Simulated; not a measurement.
Compare A (`N=CC(F)([SiH3])S`) with its isomer B (`CN1C[Si]1(F)S`).

Program: an electronic-structure code. Geometries: PBE0-D4/def2-TZVP. ΔE: electronic, gas phase. CCSD(T)/CBS is the MP2 limit (def2-TZVPP, def2-QZVPP) plus CCSD(T) − MP2 in def2-TZVPP, frozen cores. DFT in def2-TZVPP. B3LYP here is the variant with VWN-RPA as its local correlation; programs differ in this. One conformer a species, not always the lowest.

A:

```xyz
12

N     2.202   -0.778    0.885
C     1.460   -0.071    0.155
C     0.057   -0.410   -0.268
F    -0.272   -1.672    0.214
Si   -1.192    0.848    0.459
S     0.012   -0.365   -2.067
H     1.728   -1.647    1.141
H     1.825    0.893   -0.209
H    -0.730    2.216    0.122
H    -1.260    0.665    1.929
H    -2.509    0.574   -0.169
H    -1.322   -0.254   -2.193
```

B:

Z-matrix (Å, degrees):
```
C
N 1 1.425
H 1 1.092 2 109.7
H 1 1.097 2 111.3 3 -119.5
H 1 1.098 2 111.7 3 119.8
C 2 1.500 1 126.6 3 -178.9
Si 2 1.645 1 161.5 3 -22.1
H 6 1.093 2 115.4 1 -72.5
H 6 1.094 2 115.3 1 60.8
F 7 1.591 2 122.4 1 -54.7
S 7 2.108 2 123.4 1 82.4
H 11 1.344 7 92.3 2 30.9
```

Task: Which isomer does CCSD(T)/CBS put lower? Give the gap. (Best estimate.)

Result: The calculation gave: B, by 284.2 kJ/mol.

Task: Give E(B) − E(A) in kJ/mol with B2PLYP, PBE-D4, HF/def2-TZVPP, B3LYP, CCSD(T)/def2-TZVPP, r2SCAN-D4, B3LYP-D4. (Best estimate.)

Result: the program gave: B2PLYP -283.1, PBE-D4 -270.9, HF/def2-TZVPP -281.7, B3LYP -276.9, CCSD(T)/def2-TZVPP -276.2, r2SCAN-D4 -286.4, B3LYP-D4 -273.2. None reverses the order clearly.

Largest T1 diagnostic: 0.013.

The D4 term adds +3.8 kJ/mol with B3LYP and +1.9 kJ/mol with PBE0; it sums over pairs of atoms, weighted by their polarisabilities, and B3LYP, whose exchange is more repulsive, gets the larger term. From PBE to PBE0 (25 % exact exchange), in def2-TZVPP and without D4, E(B) − E(A) moves by −16.8 kJ/mol.

Wall times of runs on species here (12 atoms): PBE-D4/def2-TZVPP single point (2 runs), 2.3 to 4.1 s each; PBE0-D4/def2-TZVPP single point (2 runs), 2 to 4.3 s each; r2SCAN-D4/def2-TZVPP single point (2 runs), 2.6 to 4.4 s each; MP2/def2-QZVPP single point (2 runs), 4.6 to 7 s each; CCSD(T)/def2-TZVPP single point (2 runs), 6.5 to 10 s each; PBE0-D4/def2-TZVP relaxation (2 runs), 25 to 31 s each. They ran on one NVIDIA H100 GPU, with 2 threads of AMD EPYC 7R13. The hosts and some GPUs were shared, so the times are rough. The program was a development build.
